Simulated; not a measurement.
All-electron atom: Cr I in [Ar] 3d5 4s1 (the NIST ground configuration).

All-electron calculation, scalar-relativistic Kohn-Sham, BLYP, spin-polarised, spherical densities, point nucleus; open shells are filled with parallel spins first. Program: a radial shooting solver on a logarithmic mesh with Libxc functionals.

Energy parts (eV):
| part | energy |
|---|---|
| total | -28599.167 |
| kinetic | 28891.210 |
| electron-nucleus | -68262.590 |
| Hartree | 12109.378 |
| exchange-correlation | -1337.165 |

Orbitals (lengths in bohr, moments of r in powers of bohr; r(90%) holds 90 % of the orbital's charge):
orbital  occ.  eigenvalue (eV)  r(90%)       <r^4>
1s up       1        -5881.690   0.113  0.00007588
1s down     1        -5881.673   0.113  0.00007588
2s up       1        -666.4354   0.455     0.01816
2s down     1        -664.8773   0.455     0.01802
2p up       3        -560.0353   0.427     0.01422
2p down     3        -558.8323   0.426     0.01407
3s up       1         -74.4695    1.35       1.446
3s down     1         -70.2123    1.36       1.478
3p up       3         -45.9809    1.49       2.177
3p down     3         -41.8327    1.51       2.273
4s up       1          -4.2700    5.10       292.3
3d up       5          -3.4810    2.71       33.17

The highest occupied level is 3d up at -3.481 eV. Summed over all electrons, <r^2> = 37.65 bohr^2, which gives a Langevin (diamagnetic) susceptibility term of -29.8 x 10^-6 cm^3/mol. For comparison, the ionisation energy in NIST's Atomic Spectra Database is 6.767 eV (measured). In exact Kohn-Sham theory the highest level is minus the ionisation energy, but local and semilocal functionals leave it too shallow, through self-interaction and a potential that decays too fast; potentials with the right tail come closer. Spin moment in Bohr magnetons: 6. The density falls to 0.001 e/bohr^3 at r = 4.41 bohr.

The run behind this took 0.22 s of wall time on one thread (processor not recorded).
